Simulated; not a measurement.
Species: Bk3+. Configuration: [Rn] 5f7.75 7p0.25 (fractional occupations, a model configuration). All-electron calculation, scalar-relativistic Kohn-Sham, PBE, spin-polarised, spherical densities, finite nucleus; open shells are filled with parallel spins first (spin-orbit coupling, left out, can overturn this in heavy ions); Fermi nuclear charge, rms radius 5.82 fm (estimated from 0.836 A^(1/3) + 0.57 fm). Program: a radial shooting solver on a logarithmic mesh with Libxc functionals.

Local quantities along the radius. ELF = 1/(1 + alpha^2) is the electron localisation function; alpha = (tau - tau_W)/tau_unif compares the Pauli kinetic energy density with that of the uniform gas (summed over spins); s = |grad rho|/(2 (3 pi^2)^(1/3) rho^(4/3)) is the reduced gradient. tau is taken from the large components.

r (bohr)    ELF    alpha       s
0.001345  0.999  0.02411  0.8317
0.001853  0.999  0.03062  0.7464
0.002551  0.998  0.04157  0.6936
0.003513  0.996  0.06153  0.6708
0.004838  0.990   0.1018  0.6767
0.00661   0.965   0.1893  0.7079
0.009103  0.857   0.4081  0.7496
0.01254   0.552   0.9011  0.7300
0.01726   0.338    1.401  0.5276
0.02377   0.471    1.059  0.3038
0.03274   0.716   0.6298  0.3139
0.04473   0.698   0.6573  0.4372
0.06159   0.397    1.232  0.4320
0.08482   0.465    1.072  0.2064
0.1168    0.703   0.6502  0.3098
0.1609    0.418    1.179  0.4400
0.2198    0.447    1.113  0.1592
0.3026    0.714   0.6325  0.3284
0.4168    0.387    1.260  0.5465
0.574     0.489    1.023  0.2702
0.7904    0.601   0.8144  0.4383
1.08      0.435    1.141  0.5091
1.487     0.565   0.8778  0.6154
2.048     0.457    1.091   1.186
2.82      0.059    3.987   2.496
3.884     0.020    6.913   2.904
5.306     0.045    4.615   5.158
7.307     0.003    17.39   18.20

On this mesh the ELF has minima near r = 0.017, 0.072, 0.19, 0.49, 1.1 bohr, which separate the shells, and maxima near 0.038 (0.75), 0.12 (0.70), 0.30 (0.71), 0.67 (0.64), 1.7 (0.57).

The run behind this needed 0.52 s of wall time on one thread of Intel Xeon Platinum 8259CL. The host was shared, so the time is rough.
